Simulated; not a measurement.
Valence configurations of Md (all share [Rn]). Method: Dirac Kohn-Sham, PBE, spin-unpolarised, spherical densities, finite nucleus; open shells are shared between the two j in proportion to 2j + 1; Fermi nuclear charge, rms radius 5.89 fm (estimated from 0.836 A^(1/3) + 0.57 fm); computed with a radial shooting solver on a logarithmic mesh with Libxc functionals. Energies are relative to 5f13 7s2; eigenvalues in eV.

| valence | E (eV) | e(5f5/2) | e(5f7/2) | e(6d3/2) | e(6d5/2) | e(7p1/2) |
|---|---|---|---|---|---|---|
| 5f13.5 7s1.5 | -0.078 | -3.956 | -1.873 | - | - | - |
| 5f13 7s2 | 0.000 | -6.472 | -4.333 | - | - | - |
| 5f13 7s1 7p1 | 3.369 | -8.369 | -6.226 | - | - | -2.191 |
| 5f13 6d1 7s1 | 3.654 | -6.715 | -4.576 | -0.932 | -0.583 | - |
| 5f13 6d2 | 7.300 | -6.892 | -4.754 | -1.161 | -0.812 | - |
| 5f12 7s2 7p1 | 7.488 | -14.041 | -11.786 | - | - | -2.686 |
| 5f12 6d1 7s1 7p1 | 10.654 | -13.120 | -10.868 | -3.186 | -2.481 | -2.538 |
| 5f12 7s1 7p2 | 11.918 | -15.706 | -13.448 | - | - | -3.414 |
| 5f11 7s2 7p2 | 21.624 | -21.917 | -19.546 | - | - | -3.926 |

NIST lists [Rn] 5f13 7s2 as the ground configuration; this level of theory puts 5f13.5 7s1.5 lower, by 0.078 eV. The energies are those of spherical spin-averaged densities, not of single terms. No valid solution was reached for [Rn] 5f14 7s1.

Cost: 10 timed runs behind this (1 unconverged or failed) lasted 0.2 to 2.1 s of wall time each (median 0.21 s), on one thread of Arm Neoverse V2. The hosts were shared, so the times are rough.
